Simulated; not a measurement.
The structure below was handed to an optimiser as a first guess. GeCl2(OH)2, start shape: square pyramidal with the centre at the apex.

```xyz
7

Ge    -0.2957    -0.1895     0.7495
O      1.3495    -0.1895    -0.0177
H      2.0925    -0.1895     0.6058
O     -0.2957     1.4556    -0.0177
H     -0.2957     1.4556    -0.9877
Cl    -2.2593    -0.1895    -0.1662
Cl    -0.2957    -2.1531    -0.1662
```
Charge 0, spin multiplicity 1.

Does this structure survive relaxation with PBE0/def2-TZVP, restricted, and what comes out?

After 25 energy evaluations the energy has fallen by 139.2 kcal/mol and the intended bonds are there, in a shape that is tetrahedral. The end point (C2): minimum.

Final distances Ge1–O2 1.752 Å, Ge1–O4 1.752 Å, Ge1–Cl6 2.119 Å, Ge1–Cl7 2.119 Å; angles at Ge1 105, 105, 111, 111, 112, 113°.

Another start of this set ends 0.65 kcal/mol lower at this level (tetrahedral; that end against this one: another conformation, H–O–Ge–O torsions 153° against 69°; C2). Bonds are judged by distance (1.2 times the sum of covalent radii, 1.32 for bridging hydrogen, 1.5 where pieces are held stiffly; atoms across a flat four-ring of two O, N, S or halogen bridges, and doubly bridged s-block atoms, are not joined).
